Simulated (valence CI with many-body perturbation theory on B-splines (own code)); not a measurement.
Values are calculated unless marked as measured or tabulated.
A CI+MBPT run for Rn⁴⁺

Method: valence CI with perturbative core correlation (CI+MBPT): four valence electrons over a frozen Dirac-Fock core [Xe] 4f14 5d10, radial functions for each j: 5 s, 5 p, 3 d, 2 f, with the one-electron correlation potential Σ1 (screened to all orders), the two-electron term Σ2, the three-electron term Σ3, Breit, model QED; selected single and double excitations, second order for the rest, scaled by the run's own slope (own B-spline code, finite nucleus).

Command, and the settings that its task file holds:

```sh
python run_cv.py task.json out
```

```
atom Rn  Z=86  mass_number=222  rms_radius_fm=5.6915
core [Xe] 4f14 5d10
valence 6s2 6p2
avg = 1
basis = S
breit = 1
cap = 10000
capref = 1200
cscale = 1
de = 0.0
dress = 0
eps = 2e-08
extrap = 1
h = 0.27
hh = 1
l2 = 3
lcore = 6
maxit = 60
n2 = 5
natural = 0
nlev = 20
nno = [2, 2, 1, 1, 0]
nroot = 26
nsp = [3, 3, 2, 1, 0]
pt2 = 1
qed = 1
rpa = 1
s1 = 1
s2 = 1
s3 = 1
screen = 1
tol = 2e-05
whole = 1
```

It took 66 s on 1 thread of Arm Neoverse V2 (shared host).

Log. The first blocks belong to the next ion, which gives the ionisation energy. Fields: 2J, parity (1 odd), roots, reference size, generating configurations, candidates as configurations/state functions, variational space P, stored matrix elements, Davidson steps; e2 is the range of second-order energies in hartree. The first line gives the box (bohr), its intervals, the orbitals and the steps of their self-consistent field. Window is the range of levels sought, series limit the energy at which the first omitted orbital would enter, core excitation an estimate of the first excitation out of the core, left out the lowest levels not solved, and shifts from estimates the range by which levels moved from their first estimate, all in cm⁻¹.

```
rmax 15.8 intervals 63 orbitals 25 references ['6s2 6p2', '6s 6p3', '6s2 6p 6d'] scf 7 t 1.5
2J=1 par=1 roots 2 ref 30 generators 10 cand 649/897 P 321/462 nnz 0 it 0
2J=1 par=1 roots 2 ref 30 generators 24 cand 752/1037 P 486/709 nnz 0 it 0
   second order: generators 49 cand 633/857 e2 -0.00000 -0.00000
reference levels 258, estimated 65, window 201003 1/cm; series limit 295495, core excitation 345386
2J=0 par=0 roots 3 ref 16 generators 16 cand 1843/2813 P 913/1336 nnz 0 it 4
2J=0 par=0 roots 3 ref 16 generators 39 cand 3443/5835 P 1313/2036 nnz 0 it 5
   second order: generators 86 cand 4278/7324 e2 -0.00001 -0.00001
2J=2 par=0 roots 2 ref 30 generators 11 cand 1601/5388 P 991/3044 nnz 1e+06 it 4
2J=2 par=0 roots 2 ref 30 generators 40 cand 3705/14225 P 1247/3926 nnz 1.5e+06 it 5
   second order: generators 81 cand 5069/20569 e2 -0.00002 -0.00002
2J=4 par=0 roots 4 ref 34 generators 25 cand 2824/13927 P 980/3533 nnz 1.4e+06 it 4
2J=4 par=0 roots 4 ref 34 generators 60 cand 4411/23706 P 1487/6064 nnz 3.5e+06 it 5
   second order: generators 130 cand 5517/30186 e2 -0.00003 -0.00001
2J=4 par=1 roots 6 ref 40 generators 25 cand 2504/12761 P 977/3553 nnz 1.5e+06 it 5
2J=4 par=1 roots 6 ref 40 generators 61 cand 3978/22326 P 1531/6079 nnz 3.5e+06 it 8
   second order: generators 125 cand 4733/26766 e2 -0.00003 -0.00001
2J=2 par=1 roots 6 ref 35 generators 33 cand 2874/11330 P 1177/3546 nnz 1.3e+06 it 5
2J=2 par=1 roots 6 ref 35 generators 69 cand 4068/16239 P 1749/5721 nnz 2.8e+06 it 8
   second order: generators 156 cand 4969/20411 e2 -0.00002 -0.00001
2J=6 par=1 roots 3 ref 30 generators 20 cand 2305/13308 P 920/3534 nnz 1.5e+06 it 4
2J=6 par=1 roots 3 ref 30 generators 45 cand 3592/20997 P 1328/5512 nnz 3.2e+06 it 5
   second order: generators 95 cand 4443/25300 e2 -0.00003 -0.00002
2J=0 par=1 roots 3 ref 13 generators 18 cand 2251/3681 P 997/1492 nnz 0 it 4
2J=0 par=1 roots 3 ref 13 generators 40 cand 3283/5596 P 1457/2241 nnz 0 it 5
   second order: generators 86 cand 4184/7240 e2 -0.00001 -0.00001
2J=6 par=0 roots 3 ref 21 generators 20 cand 2159/12553 P 830/3523 nnz 1.5e+06 it 4
2J=6 par=0 roots 3 ref 21 generators 44 cand 3564/21537 P 1208/5533 nnz 3.3e+06 it 5
   second order: generators 92 cand 4824/27568 e2 -0.00003 -0.00002
2J=8 par=0 roots 2 ref 10 generators 18 cand 2218/12262 P 638/2640 nnz 1e+06 it 4
2J=8 par=0 roots 2 ref 10 generators 34 cand 3261/18044 P 983/4279 nnz 2.2e+06 it 5
   second order: generators 75 cand 4310/23323 e2 -0.00003 -0.00002
2J=8 par=1 roots 1 ref 17 generators 10 cand 2030/9569 P 421/1561 nnz 0 it 4
2J=8 par=1 roots 1 ref 17 generators 18 cand 2660/13810 P 660/2588 nnz 9.4e+05 it 5
   second order: generators 37 cand 3753/20729 e2 -0.00003 -0.00003
left out: unestimated 288081, estimated 221441, shifts from estimates -11 to 1
operators 8.4
```

The Davidson iterations converged. The settings are bad on purpose, so the numbers may not be properties of the ion.

No measured spectrum was set against this ion. As an estimate, levels hold to about 250 cm⁻¹ or 0.2 % of their energy and the worst to 1 %, as in measured heavy ions of charge 2 to 7; those with d or f electrons hold less well.

```
Valence energy                            : -11.50207 hartree
Ionisation energy                         : 53.23 eV (NIST: 52.9 ± 1.9 eV (theoretical))
Reference configurations for the orbitals : 6s2 6p2, 6s 6p3, 6s2 6p 6d
Radial orbitals                           : 25
Box radius                                : 15.75 bohr
Largest variational space                 : 6079
Lowest levels                             : (6s^2 6p1/2^2) J=0 0.0, (6s^2 6p1/2 6p3/2) J=1 34125, (6s^2 6p1/2 6p3/2) J=2 39891, (6s^2 6p3/2^2) J=2 78997, (6s^2 6p3/2^2) J=0 93878, (6s 6p1/2^2 6p3/2) J=2 132500, (6s 6p1/2^2 6p3/2) J=1 150720, (6s 6p1/2 6p3/2^2) J=2 [a] 163640, (6s^2 6p1/2 6d3/2) J=2 167430, (6s 6p1/2 6p3/2^2) J=3 172540, (6s^2 6p1/2 6d3/2) J=1 183390, (6s^2 6p1/2 6d5/2) J=2 185110, (6s^2 6p1/2 6d5/2) J=3 185290, (6s^2 6p1/2 7s) J=0 185360 cm⁻¹
```

Levels are named by their leading jj configuration (3d3/2^4 stands for four electrons in 3d with j = 3/2), which in mixed levels can hold well under half, so a name can repeat and another be missing. Letters in brackets count levels of one name in rising energy.
